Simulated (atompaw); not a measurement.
# PBE PAW (atompaw) dataset for Np, scalar-relativistic all-electron reference.

Input for atompaw 4.2.0.5:

```
Np 93
GGA-PBE scalarrelativistic loggrid 2001 logderivrange -4 5 226
7 7 6 5 0 0
7 0 1.5
7 1 0
6 2 1
5 3 4
0 0 0
c
c
c
c
c
c
v
c
c
c
c
v
v
c
c
c
v
c
v
3
3.00 2.55 2.70 2.45
y
0.15
n
n
y
0.35
n
y
3.95
n
custom polynom gramschmidtortho besselshape
4 1 troulliermartins
3.00
3.00
2.55
3.00
3.00
3.00
3.00
3.00
PWSCFOUT
UPFDX 0.0125d0 UPFXMIN -7.d0 UPFZMESH 93.d0
END
```

Command:

```bash
atompaw < Np.input > Np.log
```

Output (summary file):

```
Completed calculations for Np (AE)

 Exchange-correlation type: GGA, Perdew-Burke-Ernzerhof

 Radial integration grid is logarithmic
 r0 =   7.4649135E-05 h =   6.9423696E-03   n =      2001 rmax =   8.0000000E+01

 Scalar relativistic calculation

 AEatom converged in  36 iterations
   nz     =  93.00
   delta  =       3.689249287530E-15

 All Electron Orbital energies:
  n  l      occupancy      energy
  1  0      2.0000000E+00 -8.7634799E+03
  2  0      2.0000000E+00 -1.6455611E+03
  3  0      2.0000000E+00 -4.1718664E+02
  4  0      2.0000000E+00 -1.0724158E+02
  5  0      2.0000000E+00 -2.4176593E+01
  6  0      2.0000000E+00 -3.8886133E+00
  7  0      1.5000000E+00 -4.9937246E-01
  2  1      6.0000000E+00 -1.3608085E+03
  3  1      6.0000000E+00 -3.3840443E+02
  4  1      6.0000000E+00 -8.1535410E+01
  5  1      6.0000000E+00 -1.6191935E+01
  6  1      6.0000000E+00 -1.9805043E+00
  7  1      0.0000000E+00 -2.3257639E-01
  3  2      1.0000000E+01 -2.7148791E+02
  4  2      1.0000000E+01 -5.6147663E+01
  5  2      1.0000000E+01 -7.9082186E+00
  6  2      1.0000000E+00 -3.6505182E-01
  4  3      1.4000000E+01 -2.9381473E+01
  5  3      4.0000000E+00 -5.2988277E-01

 Total energy
   Total                    :   -57534.45586068446573

 ---
 Completed calculations for Np (SC)

 Exchange-correlation type: GGA, Perdew-Burke-Ernzerhof

 Radial integration grid is logarithmic
 r0 =   7.4649135E-05 h =   6.9423696E-03   n =      2001 rmax =   8.0000000E+01

 Scalar relativistic calculation

 SCatom converged in   4 iterations
   nz     =  93.00
   delta  =       7.628125123086E-15

 Valence Electron Orbital energies:
  n  l      occupancy      energy
   7  0      1.5000000E+00 -4.9937246E-01
   6  1      6.0000000E+00 -1.9805043E+00
   7  1      0.0000000E+00 -2.3257638E-01
   6  2      1.0000000E+00 -3.6505182E-01
   5  3      4.0000000E+00 -5.2988277E-01

 Total energy
   Total                    :   -57534.45586071335856
   Valence                  :    -1029.40892522322133

 PAW parameters:
       lmax =            3
         rc =    3.0198416647926356
        irc =         1529
   rc_shape =    2.5563566193606952
    rc_vloc =    2.7023549148505577
    rc_core =    2.4520577981187972
   Vloc: Norm-conserving Troullier-Martins with l= 4;e=   1.0000E+00
   Projector type: polynomial pseudization + Gram-Schmidt ortho.
   Bessel compensation charge shape zeroed at   2.5564E+00

 Number of basis functions     8
 No.   n  nodes  l      Energy         Cp coeff         Occ
  1    7    6    0   -0.4993725E+00  0.1000000E+01  0.1500000E+01
  2  999    7    0    0.1500000E+00  0.8332629E-01  0.0000000E+00
  3    6    4    1   -0.1980504E+01  0.1000000E+01  0.6000000E+01
  4    7    5    1   -0.2325764E+00  0.3722771E+00  0.0000000E+00
  5    6    3    2   -0.3650518E+00  0.1000000E+01  0.1000000E+01
  6  999    4    2    0.3500000E+00  0.2376906E-01  0.0000000E+00
  7    5    1    3   -0.5298828E+00  0.1000000E+01  0.4000000E+01
  8  999    2    3    0.3950000E+01  0.7696273E-01  0.0000000E+00

 Eigenvalues of overlap operator (in the basis of projectors):
    1        3.22499839E-02
    2        7.52932553E-01
    3        1.71913882E+00
    4        2.70218428E+00
    5        2.59058531E+01
    6        3.72076783E+01
    7        1.77220720E+02
    8        2.72787905E+04

 Orbital leakage outside PAW augmentation regions
   orb  is_core?  %out_of_sphere
   1 0    T           0.00
   2 0    T           0.00
   3 0    T           0.00
   4 0    T           0.00
   5 0    T           0.00
   6 0    T           0.40
   7 0    F          73.52
   2 1    T           0.00
   3 1    T          -0.00
   4 1    T           0.00
   5 1    T           0.00
   6 1    F           3.63
   7 1    F          93.41
   3 2    T           0.00
   4 2    T           0.00
   5 2    T           0.00
   6 2    F          43.58
   4 3    T           0.00
   5 3    F           3.19

 Summary of PAW energies
   Total valence energy     :  -1029.40892523780440
   Smooth energy            :     18.02261770254868
   One center               :  -1047.43154294035298
   Smooth kinetic           :     16.09687528438954
   Vloc energy              :     -7.25881191299863
   Smooth exch-corr         :     -7.83288763236761
   One-center xc            :   -954.33625609979015
```

Note: ghost state, extra bound levels that the all-electron valence spectrum of the same l lacks: s at -60.9 eV. A true bound ghost makes a file unfit for plane-wave use.

The run took about 13 s on one core of a shared server CPU.
